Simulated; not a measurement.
Question: The astatine ion At2+, [Hg] 6p3. Calculated with a radial shooting solver on a logarithmic mesh with Libxc functionals: non-relativistic Kohn-Sham, exchange-only PBE, spin-polarised, spherical densities, point nucleus. Every spin shell is full or empty, so the densities are truly spherical. Functionals are evaluated on that one density, not self-consistently. Rank these exchange functionals by their error against the exact value of the orbitals, and give that value: LDA, PBEsol, revPBE, PW91, WC, B86b, APBE, TPSS, revTPSS, r2SCAN, MS2, Tao-Mo, TASK, MVS.

Answer: Exact: -379.722 hartree. From best to worst, with 100 (|E| - |E exact|)/|E exact| (equal figures are ties): PW91 +0.01, B86b -0.04, MVS +0.05, APBE +0.20, r2SCAN -0.21, revPBE -0.29, TPSS -0.47, WC -0.64, MS2 -0.70, Tao-Mo -0.86, revTPSS -0.93, PBEsol -1.79, TASK -1.79, LDA -3.73.

Cost: the run behind this took 0.33 s of wall time on one thread (processor not recorded).
